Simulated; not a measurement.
Species: Bh1.5+. Configuration: [Rn] 5f14 7s(up 0.5, down 0.5) 6d(up 2.5, down 2) (fractional occupations, a model configuration). All-electron calculation, scalar-relativistic Kohn-Sham, r2SCAN, spin-polarised, spherical densities, finite nucleus; meta-GGA in the generalised Kohn-Sham scheme; Fermi nuclear charge, rms radius 5.97 fm (estimated from 0.836 A^(1/3) + 0.57 fm). Program: a radial shooting solver on a logarithmic mesh with Libxc functionals.

Unscreened Slater integrals over Kohn-Sham orbitals (eV). They are taken over the spin-up orbitals.

F0(6d,6d): 12.242
F2(6d,6d): 6.4472
F4(6d,6d): 4.2780
F0(6d,7s): 10.309
G2(6d,7s): 3.8418
F0(6d,5f): 15.445
F2(6d,5f): 4.4533
F4(6d,5f): 2.2031
G1(6d,5f): 1.7218
G3(6d,5f): 1.4579
G5(6d,5f): 1.1491
F0(7s,7s): 9.2908
F0(7s,5f): 11.830
G3(7s,5f): 0.55488
F0(5f,5f): 29.703
F2(5f,5f): 15.000
F4(5f,5f): 9.9285
F6(5f,5f): 7.3476

Derived for the open shells (J is the average intra-shell exchange parameter used in DFT+U). 6d: Racah B = F2/49 - 5 F4/441 = 0.08307 eV, C = 35 F4/441 = 0.3395 eV, C/B = 4.09, F4/F2 = 0.664, J = (F2 + F4)/14 = 0.7661 eV.

The calculation behind this took 0.44 s on one thread (processor not recorded).
